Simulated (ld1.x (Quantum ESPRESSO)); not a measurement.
**Configuration tests for protactinium (PAW)**

- Element: Pa (Z = 91)
- Generator: ld1.x (Quantum ESPRESSO) 7.5
- Type: PAW
- Functional: Wu–Cohen
- Relativity: fully relativistic
- Frozen core: [Xe] 4f14 5d10
- Valence charge: 13
- Reference configuration: 5f2 6s2 6p6 6d1 7s2 7p0
- Partial waves: 6s (bound): rcut 2.10, rcutus 2.25 bohr; 7s (bound): rcut 2.10, rcutus 2.25 bohr; 6p (bound): rcut 2.40, rcutus 2.70 bohr; 7p (bound, empty): rcut 2.40, rcutus 2.70 bohr; 6d (bound): rcut 3.20, rcutus 3.40 bohr; 6d channel at 0.5 Ry: rcut 3.20, rcutus 3.40 bohr; 5f (bound): rcut 1.25, rcutus 1.40 bohr; 5f channel at 0.15 Ry: rcut 1.25, rcutus 1.40 bohr
- Local potential: all-electron potential smoothed inside 1.80 bohr (lloc = -1)
- Core correction: Bessel-smoothed model core inside 1.15 bohr
- Augmentation charge: PSQ, inside the norm-conserving radii

Open shells are filled in proportion to 2j + 1 (rel_dist='average').

Energies are relative to the spin-unpolarised reference configuration 5f2 6s2 6p6 6d1 7s2 7p0; without spin polarisation the order of configurations can differ from experiment.

```tsv
valence configuration	charge	ΔE all-electron (eV)	error AE − PS (meV)
5f2 6s2 6p6 6d1 7s1 7p0	+1	6.635	+0.1
5f2 6s2 6p6 6d1 7s0 7p0	+2	18.402	+0.6
5f2 6s2 6p6 6d2 7s0 7p0	+1	8.012	+8.1
5f2 6s2 6p6 6d1.5 7s1.5 7p0	0	0.921	+1.6
5f2 6s2 6p6 6d1 7s1.5 7p0	+0.5	2.700	0.0
5f2 6s2 6p5 6d1 7s2 7p0	+1	27.385	+2.6
```

Q: What are ΔE and the potential's error for 5f2 6s2 6p6 6d0 7s0 7p0?

A: ΔE = 36.218 eV all-electron; the error (AE − PS) is +15 meV.

The ghost test of this file was not conclusive.

The calculation behind this took 5.3 s on one thread (processor not recorded).
